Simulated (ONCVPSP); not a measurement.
# Ac: one change to an ONCV potential, before and after

ONCVPSP 4.0.1 input, shortened (lines: element, Z, core and valence counts, functional; n l f; lmax; l rc ep ncon nbas qcut; lloc lpopt rc5 dvloc0; l nproj debl; icmod fcfact rcfact), PBE, scalar-relativistic:

```
  Ac 89.00   13    4        4      upf
    1    0    2.00
    2    0    2.00
    2    1    6.00
    3    0    2.00
    3    1    6.00
    3    2   10.00
    4    0    2.00
    4    1    6.00
    4    2   10.00
    4    3   14.00
    5    0    2.00
    5    1    6.00
    5    2   10.00
    6    0    2.00
    6    1    6.00
    6    2    1.00
    7    0    2.00
    3
    0    3.05    0.00    4    8    3.00
    1    2.85    0.00    4    7    5.70
    2    3.00    0.00    4    8    2.70
    3    3.05    0.30    3    7    4.20
    4    5    2.15    6.00
    0    2    0.60
    1    2    1.50
    2    2    3.20
    3    2    0.50
    1    0.55    0.00
```

In the f channel the program set the typed energies aside and used 0.001, 0.501 Ha.

Change: p: rc 2.18.

Cutoffs: the cutoffs (Ha) at which the residual kinetic energy of the hardest occupied pseudo-wave falls to 1 and 0.1 mHa per electron; they do not see the model core or the augmentation charge, which bear on the density cutoff. Errors are all-electron minus pseudo energies relative to the spin-unpolarised reference configuration.

What does the change do?

The potential gets harder (8.2 Ha and 11 Ha → 12 Ha and 14 Ha); the errors of the 3 common tests hardly move; neither file shows a bound ghost. A smaller radius makes the pseudo-wave follow the all-electron one further in, where it bends more sharply, so more plane waves are needed.

```csv
quantity,base,changed
"cutoff, loose",8.2 Ha,12 Ha
"cutoff, tight",11 Ha,14 Ha
loose cutoff by channel,"s 2.7 Ha, p 8.2 Ha, d 3.8 Ha","s 2.7 Ha, p 12 Ha, d 3.8 Ha"
bound ghosts,none,none
GHOST(+) flags under 300 eV,none,none
tests with a reliable result,3 of 4,3 of 4
"error for 6s2 6p6 6d1 7s1, meV [ΔE 6.26 eV]",-4.4,-4.7
"error for 6s2 6p6 6d1 7s0, meV [ΔE 17.51 eV]",-21,-24
"error for 6s2 6p6 6d1.5 7s1.5, meV [ΔE 0.86 eV]",-4.2,-4.2
s: phases at 3.10 bohr within 0.05 rad from the reference energy up to (Ha; the scan ends near 5),1.8,1.8
d: phases at 3.04 bohr within 0.05 rad from the reference energy up to (Ha; the scan ends near 5),1.6,1.6
f: phases at 3.10 bohr within 0.05 rad from the reference energy up to (Ha; the scan ends near 5),2.3,2.3
"rms error of d²Exc/dni dnj with the model core, mHa",1.92,2.02
```

Of two timed runs behind this, the shorter took 6.7 s of wall time and the longer 6.9 s, on one thread (processor not recorded).
